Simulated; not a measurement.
Basis-set extrapolation for C$_{3}$H$_{8}$BCl, SMILES `BC(C)(C)Cl` (PBE0-D4/def2-TZVP geometry, frozen core, the Gaussian-basis code of the program). Multiplicity 1, RHF reference.

|  | def2-TZVPP | def2-QZVPP |
| --- | --- | --- |
| HF | -602.492855 | -602.512316 |
| MP2 correlation | -0.827823 | -0.886513 |
| CCSD(T) correlation | -0.922721 | not run |

Energies in hartree. Use E(X) = E(∞) + A·exp(−7.88·√X) for Hartree–Fock and E(X) = E(∞) + B·X^(−2.97) for correlation, with X = 3 and 4, and add CCSD(T) minus MP2 of the smaller set to the MP2 limit.

Q: What is the CCSD(T) energy at the basis-set limit?

A: HF limit: -602.512316 + (-0.019461) × 0.13774 = -602.51500. MP2 limit: -0.886513 + (-0.058690) × 0.74074 = -0.92999. Higher-order term: -0.922721 − (-0.827823) = -0.09490. Total: -603.53989 hartree, 3.38 eV below CCSD(T)/def2-TZVPP.

Wall times of runs on this molecule (13 atoms): PBE0-D4/def2-TZVPP single point, 3.3 s; CCSD(T)/def2-TZVPP single point, 3.4 min. They ran on 4 threads of Arm Neoverse V1. The hosts were shared, so the times are rough. The program was a development build.
